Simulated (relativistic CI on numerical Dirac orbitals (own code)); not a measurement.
**Inner-shell lines of Ba⁴⁹⁺**

Computed by Dirac-Coulomb-Breit CI, separate exchange-only KLI orbitals for each configuration, model QED (radiative potential, 1s self-energy scaled to tabulated hydrogen-like ionisation energies), unscaled Slater integrals (own radial code, finite nucleus).

Configuration list: 1s2 2s2 2p3, 1s 2s2 2p4, 1s 2s2 2p3 3p, 1s2 2s 2p4, 1s 2s 2p5, 1s 2s 2p4 3p. Levels of other configurations are missing.

The table holds the strongest lines. The upper levels have an inner-shell vacancy. Auger decay, open to those above the ionisation limit, is not computed, and radiative decays to configurations outside the model are missing too. Absolute energies can be off by a few tenths of a per cent, so close lines can change order. LS names give the leading component, which can be well under half, for lower levels too. Brackets number the levels in order of energy.

```
 E (eV)                   Upper                    Lower   A (s⁻¹)  gA (s⁻¹)
32119.1  1s 2s 2p5 4P°_5/2 [21]   1s2 2s 2p4 2D_5/2 [10]  2.06e+15  1.24e+16
32144.2  1s 2s2 2p4 4P_5/2 [14]  1s2 2s2 2p3 2D°_5/2 [3]  2.30e+15  1.38e+16
32153.3  1s 2s 2p5 4P°_5/2 [21]    1s2 2s 2p4 4P_3/2 [9]  2.74e+15  1.64e+16
32157.0  1s 2s 2p5 2P°_3/2 [27]   1s2 2s 2p4 2S_1/2 [13]  3.52e+15  1.41e+16
32165.0  1s 2s2 2p4 4P_5/2 [14]  1s2 2s2 2p3 4S°_3/2 [2]  2.93e+15  1.76e+16
32167.9  1s 2s2 2p4 2D_5/2 [18]  1s2 2s2 2p3 2P°_3/2 [8]  3.71e+15  2.23e+16
32187.2  1s 2s2 2p4 2P_3/2 [15]  1s2 2s2 2p3 2D°_5/2 [3]  4.46e+15  1.79e+16
32555.7  1s 2s 2p5 4P°_5/2 [21]    1s2 2s 2p4 4P_5/2 [5]  5.52e+15  3.31e+16
32573.5  1s 2s 2p5 2P°_1/2 [23]    1s2 2s 2p4 2P_3/2 [7]  9.71e+15  1.94e+16
32587.0  1s 2s2 2p4 2D_3/2 [20]  1s2 2s2 2p3 2P°_1/2 [4]  3.45e+15  1.38e+16
32587.8  1s 2s2 2p4 2D_5/2 [18]  1s2 2s2 2p3 2D°_5/2 [3]  5.34e+15  3.21e+16
32588.1  1s 2s2 2p4 2P_3/2 [15]  1s2 2s2 2p3 2P°_3/2 [1]  1.03e+16  4.13e+16
32595.3  1s 2s 2p5 2P°_3/2 [27]   1s2 2s 2p4 2D_5/2 [10]  8.29e+15  3.31e+16
32595.3  1s 2s2 2p4 4P_3/2 [17]  1s2 2s2 2p3 4S°_3/2 [2]  4.47e+15  1.79e+16
32604.6  1s 2s 2p5 2P°_3/2 [24]    1s2 2s 2p4 2P_3/2 [7]  4.51e+15  1.80e+16
32606.6  1s 2s 2p5 4P°_1/2 [26]    1s2 2s 2p4 4P_3/2 [9]  9.59e+15  1.92e+16
32608.4  1s 2s 2p5 4P°_3/2 [22]    1s2 2s 2p4 4P_5/2 [5]  7.28e+15  2.91e+16
32623.1  1s 2s2 2p4 2D_3/2 [20]  1s2 2s2 2p3 2D°_5/2 [3]  7.24e+15  2.89e+16
32623.4  1s 2s2 2p4 4P_1/2 [25]  1s2 2s2 2p3 2P°_3/2 [8]  1.13e+16  2.25e+16
32624.2  1s 2s2 2p4 2P_1/2 [19]  1s2 2s2 2p3 4S°_3/2 [2]  8.52e+15  1.70e+16
```

The run behind this needed 0.29 s on one thread (processor not recorded).
